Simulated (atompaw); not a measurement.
Logarithmic derivatives: francium, PAW (atompaw)

```
Element                 : francium (Fr)
Generator               : atompaw 4.2.0.5
Type                    : PAW
Functional              : PBE
Relativity              : scalar-relativistic
Frozen core             : [Xe] 4f14 5d10 6s2
Valence charge          : 7
Reference configuration : 6p6 7s1 7p0
Partial waves           : 7s (bound): rc 3.00 bohr; 7s channel at 0.2 Ry: rc 3.00 bohr; 6p (bound): rc 2.75 bohr; 7p (bound, empty): rc 3.00 bohr; 6d channel at 0.05 Ry: rc 3.00 bohr
Local potential         : troulliermartins scheme with l = 3 at -0.5 Ry, radius 2.20 bohr
Core correction         : smooth core density matched at 2.60 bohr
Augmentation charge     : sinc compensation charge, radius 2.45 bohr; PAW radius 3.00 bohr; waves and projectors: custom polynom vanderbiltortho
```

The phase is arctan(r·u′/u) with u = r·R(r), unwrapped; energies in Ry, scanned from -3 to 5 Ry. A pole is an energy at which the radial function vanishes at the test radius. The pseudo phase is shifted by a multiple of π to meet the all-electron one at the reference energy, and phase errors are pseudo minus all-electron; the curves can meet again beyond the range given. Levels narrower than the energy grid can be missing from the lists of poles. n/a: not evaluated, since a narrow level or a reset projector energy made the automatic matching unsafe.

Problem. For each channel, where are the poles, and over which energies does the pseudopotential scatter like the atom?

Solution.

| channel | radius (bohr) | reference energy (Ry) | poles, all-electron | poles, pseudo | unbroken range about the reference energy with phases within 0.05 rad | phase error 1 Ry above the reference energy (rad) |
| --- | --- | --- | --- | --- | --- | --- |
| s | 3.00 | -0.16 | -1.88, 3.96 | -2.27, -1.89, 3.87 | above -2.1 | -0.000 |
| p | 3.00 | -0.04 | -0.30 | -0.30 | n/a | n/a |
| d | 3.00 | 0.05 | 1.87 | 1.28, 2.57 | below 0.9 | -0.062 |

Note: ghost states, extra bound levels that the all-electron valence spectrum of the same l lacks: s at -31.0 eV, s at -28.4 eV. A true bound ghost makes a file unfit for plane-wave use.

Phases in the d channel:

```csv
E (Ry),all-electron,pseudo
-3.00,1.371,1.368
-2.76,1.361,1.359
-2.52,1.350,1.348
-2.28,1.337,1.335
-2.04,1.322,1.319
-1.80,1.304,1.301
-1.56,1.281,1.278
-1.32,1.252,1.249
-1.08,1.213,1.210
-0.84,1.159,1.155
-0.60,1.077,1.073
-0.36,0.940,0.936
-0.12,0.677,0.675
0.12,0.132,0.131
0.36,-0.606,-0.619
0.60,-1.053,-1.080
0.84,-1.270,-1.311
1.08,-1.389,-1.455
1.32,-1.465,-1.601
1.56,-1.519,-2.312
1.80,-1.560,-4.455
2.04,-1.595,-4.604
2.28,-1.625,-4.666
2.52,-1.654,-4.706
2.76,-1.683,-4.737
3.00,-1.715,-4.765
3.24,-1.750,-4.790
3.48,-1.794,-4.816
3.72,-1.852,-4.844
3.96,-1.934,-4.876
4.20,-2.066,-4.914
4.44,-2.311,-4.964
4.68,-2.812,-5.034
4.92,-3.544,-5.142
```

Cost: the atompaw run behind this took 81 s of wall time on one thread (processor not recorded).
